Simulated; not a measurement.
Species: the plutonium ion Pu31+. Configuration: [Kr] 4d10 4f14 5s2 5p1. Calculated with a radial shooting solver on a logarithmic mesh with Libxc functionals: Dirac Kohn-Sham, LB94 model potential, spin-unpolarised, spherical densities, finite nucleus; open shells fill j = l - 1/2 first; Fermi nuclear charge, rms radius 5.8948 fm.

Normalised radial functions P(r) = r R(r) (large component), r in bohr:

| r | 4d5/2 | 5p1/2 | 5p3/2 |
|---|---|---|---|
| 0.0006069 | 0.0000 | 0.0216 | 0.0016 |
| 0.0007903 | 0.0000 | 0.0273 | 0.0026 |
| 0.001029 | 0.0000 | 0.0346 | 0.0041 |
| 0.001329 | 0.0001 | 0.0437 | 0.0066 |
| 0.001731 | 0.0002 | 0.0560 | 0.0106 |
| 0.002254 | 0.0004 | 0.0723 | 0.0170 |
| 0.002911 | 0.0008 | 0.0932 | 0.0267 |
| 0.003791 | 0.0016 | 0.1216 | 0.0420 |
| 0.004936 | 0.0034 | 0.1591 | 0.0651 |
| 0.006377 | 0.0069 | 0.2060 | 0.0981 |
| 0.008303 | 0.0141 | 0.2662 | 0.1463 |
| 0.01081 | 0.0282 | 0.3370 | 0.2115 |
| 0.01397 | 0.0541 | 0.4096 | 0.2907 |
| 0.01819 | 0.1029 | 0.4730 | 0.3810 |
| 0.02368 | 0.1884 | 0.4967 | 0.4598 |
| 0.03059 | 0.3229 | 0.4434 | 0.4891 |
| 0.03983 | 0.5278 | 0.2687 | 0.4184 |
| 0.05186 | 0.7906 | -0.0391 | 0.1988 |
| 0.067 | 1.0431 | -0.4017 | -0.1486 |
| 0.08724 | 1.1675 | -0.6662 | -0.5235 |
| 0.1136 | 0.9653 | -0.5803 | -0.6688 |
| 0.1467 | 0.3319 | -0.0586 | -0.3683 |
| 0.1911 | -0.6640 | 0.6684 | 0.3341 |
| 0.2488 | -1.5816 | 0.9654 | 0.9113 |
| 0.3214 | -1.9260 | 0.4066 | 0.7352 |
| 0.4185 | -1.5836 | -0.7426 | -0.2649 |
| 0.5449 | -0.8833 | -1.5372 | -1.3016 |
| 0.7039 | -0.3280 | -1.3912 | -1.4866 |
| 0.9166 | -0.0685 | -0.6902 | -0.8838 |
| 1.193 | -0.0070 | -0.1777 | -0.2716 |
| 1.542 | -0.0003 | -0.0224 | -0.0413 |
| 2.007 | 0.0000 | -0.0010 | -0.0023 |

4d5/2: eigenvalue -1646.1 eV, 1 radial node at r = 0.161 bohr, <r> = 0.344 bohr, 90 % of the charge inside 0.507 bohr. 5p1/2: eigenvalue -1077.6 eV, 3 radial nodes at r = 0.0504, 0.150, 0.355 bohr, <r> = 0.600 bohr, 90 % of the charge inside 0.841 bohr. 5p3/2 (empty): eigenvalue -991.52 eV, 3 radial nodes at r = 0.0606, 0.170, 0.395 bohr, <r> = 0.652 bohr, 90 % of the charge inside 0.911 bohr.

Cost: the run behind this needed 0.15 s of wall time on one thread (processor not recorded).
